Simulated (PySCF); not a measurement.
Input for PySCF:
```python
from pyscf import gto, scf, dft

mol = gto.M(
    atom='''
B    -0.000325   -0.631060    0.650747
F     0.490707   -1.530577    1.452657
Br    1.010523    0.837879    0.229796
O    -1.347587   -0.930766    0.246042
C    -1.898884   -0.096212   -0.973895
C    -1.368465   -0.488081   -2.327174
H    -2.907183   -0.239066   -0.797241
H    -1.671331    0.769347   -0.801402
H    -1.586024   -1.577027   -2.530475
H    -2.133037    0.055695   -2.877157
H    -0.470622   -0.257624   -2.566317
''',
    basis='sto-3g',
    charge=0,
    spin=0,
    verbose=4,
)

mf = dft.RKS(mol)
mf.xc = 'r2scan'
mf.kernel()
g = mf.nuc_grad_method()
grad = g.kernel()
```

What does this run give for the nuclear repulsion energy, Mulliken (on the basis functions themselves) charges in atom order, dipole moment?


* **nuclear repulsion energy**: 407.4770 Eh
* **Mulliken (on the basis functions themselves) charges in atom order**: B1 0.24, F2 -0.10, Br3 -0.08, O4 -0.22, C5 -0.13, C6 -0.27, H7 0.12, H8 0.13, H9 0.09, H10 0.10, H11 0.12
* **dipole moment**: 1.81 D

Roughly what does it cost on one core?

around 12 core-seconds (rough).
